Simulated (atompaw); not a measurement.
# Cm: PAW (atompaw) pseudisation with PBE, scalar-relativistic reference atom.

The input file (atompaw 4.2.0.5):

```
Cm 96
GGA-PBE scalarrelativistic loggrid 2001 logderivrange -6 5 276
7 7 6 5 0 0
7 0 1.5
7 1 0.5
6 2 1
5 3 7
0 0 0
c
c
c
c
c
v
v
c
c
c
c
v
v
c
c
c
v
c
v
3
3.00 2.55 2.35 2.90
n
n
y
0.25
n
y
1.35
n
custom rrkj vanderbiltortho sinc
bessel
2.50
3.00
2.20
3.00
3.00
3.00
1.45
1.45
PWSCFOUT
UPFDX 0.0125d0 UPFXMIN -7.d0 UPFZMESH 96.d0
END
```

Command:

```bash
atompaw < Cm.input > Cm.log
```

Output (summary file):

```
Completed calculations for Cm (AE)

 Exchange-correlation type: GGA, Perdew-Burke-Ernzerhof

 Radial integration grid is logarithmic
 r0 =   7.2470609E-05 h =   6.9571785E-03   n =      2001 rmax =   8.0000000E+01

 Scalar relativistic calculation

 AEatom converged in  35 iterations
   nz     =  96.00
   delta  =       9.843714082382E-14

 All Electron Orbital energies:
  n  l      occupancy      energy
  1  0      2.0000000E+00 -9.4803502E+03
  2  0      2.0000000E+00 -1.8022518E+03
  3  0      2.0000000E+00 -4.6149739E+02
  4  0      2.0000000E+00 -1.2076934E+02
  5  0      2.0000000E+00 -2.7571447E+01
  6  0      2.0000000E+00 -4.1798211E+00
  7  0      1.5000000E+00 -3.6993906E-01
  2  1      6.0000000E+00 -1.4718325E+03
  3  1      6.0000000E+00 -3.7079387E+02
  4  1      6.0000000E+00 -9.1222701E+01
  5  1      6.0000000E+00 -1.8249532E+01
  6  1      6.0000000E+00 -1.9668571E+00
  7  1      5.0000000E-01 -1.0885954E-01
  3  2      1.0000000E+01 -2.9772438E+02
  4  2      1.0000000E+01 -6.3431971E+01
  5  2      1.0000000E+01 -8.9557338E+00
  6  2      1.0000000E+00 -1.9282201E-01
  4  3      1.4000000E+01 -3.4626423E+01
  5  3      7.0000000E+00 -5.5895823E-01

 Total energy
   Total                    :   -62451.19890545026283

 ---
 Completed calculations for Cm (SC)

 Exchange-correlation type: GGA, Perdew-Burke-Ernzerhof

 Radial integration grid is logarithmic
 r0 =   7.2470609E-05 h =   6.9571785E-03   n =      2001 rmax =   8.0000000E+01

 Scalar relativistic calculation

 SCatom converged in   6 iterations
   nz     =  96.00
   delta  =       1.256508952282E-14

 Valence Electron Orbital energies:
  n  l      occupancy      energy
   6  0      2.0000000E+00 -4.1798211E+00
   7  0      1.5000000E+00 -3.6993907E-01
   6  1      6.0000000E+00 -1.9668571E+00
   7  1      5.0000000E-01 -1.0885954E-01
   6  2      1.0000000E+00 -1.9282201E-01
   5  3      7.0000000E+00 -5.5895823E-01

 Total energy
   Total                    :   -62451.19890546098759
   Valence                  :    -1180.99452189718818

 PAW parameters:
       lmax =            3
         rc =    3.0197452301138257
        irc =         1530
   rc_shape =    2.5553669194343436
    rc_vloc =    2.3506860233166540
    rc_core =    2.9165042513776771
   Vloc: truncated form - Vps(r)=A.sin(qr)/r for r<rc
   Projector type: RRKJ pseudization + Vanderbilt ortho.
   Sinc^2 compensation charge shape zeroed at   2.5554E+00

 Number of basis functions     8
 No.   n  nodes  l      Energy         Cp coeff         Occ
  1    6    5    0   -0.4179821E+01 -0.8325399E+00  0.2000000E+01
  2    7    6    0   -0.3699391E+00  0.5199103E+01  0.1500000E+01
  3    6    4    1   -0.1966857E+01 -0.8542356E+00  0.6000000E+01
  4    7    5    1   -0.1088595E+00 -0.4878254E+01  0.5000000E+00
  5    6    3    2   -0.1928220E+00  0.6627270E+03  0.1000000E+01
  6  999    4    2    0.2500000E+00  0.3966903E+02  0.0000000E+00
  7    5    1    3   -0.5589582E+00 -0.1435076E+01  0.7000000E+01
  8  999    2    3    0.1350000E+01 -0.5540830E+01  0.0000000E+00

 Eigenvalues of overlap operator (in the basis of projectors):
    1        1.89659528E-02
    2        1.57880382E-01
    3        3.69290887E-01
    4        1.96741164E+00
    5        1.86449392E+01
    6        2.60398462E+01
    7        6.02123651E+01
    8        9.67377131E+01

 Orbital leakage outside PAW augmentation regions
   orb  is_core?  %out_of_sphere
   1 0    T           0.00
   2 0    T           0.00
   3 0    T          -0.00
   4 0    T           0.00
   5 0    T           0.00
   6 0    F           0.20
   7 0    F          70.23
   2 1    T           0.00
   3 1    T           0.00
   4 1    T          -0.00
   5 1    T           0.00
   6 1    F           2.46
   7 1    F          94.21
   3 2    T          -0.00
   4 2    T           0.00
   5 2    T           0.00
   6 2    F          43.66
   4 3    T           0.00
   5 3    F           1.44

 Summary of PAW energies
   Total valence energy     :  -1180.99461714403196
   Smooth energy            :     92.61441314289729
   One center               :  -1273.60903028692928
   Smooth kinetic           :     83.31322971243377
   Vloc energy              :     22.21143320614840
   Smooth exch-corr         :    -20.54592754381857
   One-center xc            :   -999.38182158850543
```

The run took about 11 s on one core of a shared server CPU.
